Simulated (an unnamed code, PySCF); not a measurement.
C₂H₈AlP, SMILES [CH3][Al]([CH3])[PH2]. Atoms are numbered in the order given.

```xyz
12

Al    -0.3501     0.0879    -0.2839
C     -1.8684    -1.1443    -0.3884
H     -2.0724    -1.4310    -1.4346
H     -2.7853    -0.6503    -0.0208
H     -1.7319    -2.0680     0.1947
C     -0.2892     1.7344    -1.3432
H      0.2176     1.5436    -2.3063
H      0.2752     2.5389    -0.8449
H     -1.2949     2.1164    -1.5836
P      1.3689    -0.3316     1.2461
H      2.4165     0.1041     0.3778
H      1.4936    -1.7151     0.9116
```
Charge 0, spin multiplicity 1.

Coordinates come from a PBE0-D3(BJ)/def2-SVP optimisation. The structure was generated by enumeration; whether it is a known compound was not checked. Other conformers were not sampled.

Two levels are set side by side: PBE-D3(BJ)/def2-SVP (unnamed code) and PBE0-D3(BJ)/def2-SVP (unnamed code). Each level has its own optimised geometry; the coordinates shown are those of the second. Frequencies come from the Hessian of PySCF at each geometry. Differences are taken from unrounded values.

```
quantity                            PBE0-D3(BJ)
----------------------------------  -----------
mean bond length (Å)                      1.430
bond Al1–C2 (Å)                           1.958
bond Al1–C6 (Å)                           1.959
bond Al1–P10 (Å)                          2.339
bond C2–H3 (Å)                            1.104
bond C2–H4 (Å)                            1.104
bond C2–H5 (Å)                            1.101
bond C6–H7 (Å)                            1.105
bond C6–H8 (Å)                            1.102
bond C6–H9 (Å)                            1.102
bond P10–H11 (Å)                          1.429
bond P10–H12 (Å)                          1.429
highest harmonic wavenumber (cm⁻¹)         3157
mean harmonic wavenumber (cm⁻¹)            1286
zero-point energy (kcal/mol)              55.17
```

### Question
What does PBE-D3(BJ) give, and how far is it from PBE0-D3(BJ)? (Estimate from the structure and the level; the computed values follow.)

### Answer

```
quantity                            PBE-D3(BJ)  PBE-D3(BJ) minus PBE0-D3(BJ)
----------------------------------  ----------  ----------------------------
mean bond length (Å)                     1.440                         0.010
bond Al1–C2 (Å)                          1.969                         0.011
bond Al1–C6 (Å)                          1.970                         0.011
bond Al1–P10 (Å)                         2.354                         0.015
bond C2–H3 (Å)                           1.111                         0.007
bond C2–H4 (Å)                           1.113                         0.008
bond C2–H5 (Å)                           1.109                         0.008
bond C6–H7 (Å)                           1.113                         0.008
bond C6–H8 (Å)                           1.109                         0.007
bond C6–H9 (Å)                           1.110                         0.008
bond P10–H11 (Å)                         1.441                         0.012
bond P10–H12 (Å)                         1.441                         0.012
highest harmonic wavenumber (cm⁻¹)        3072                           -85
mean harmonic wavenumber (cm⁻¹)           1246                           -40
zero-point energy (kcal/mol)             53.46                         -1.71
```

Exact exchange shortens and stiffens bonds; PBE has none. Differences between two approximate levels are no errors against the true value.
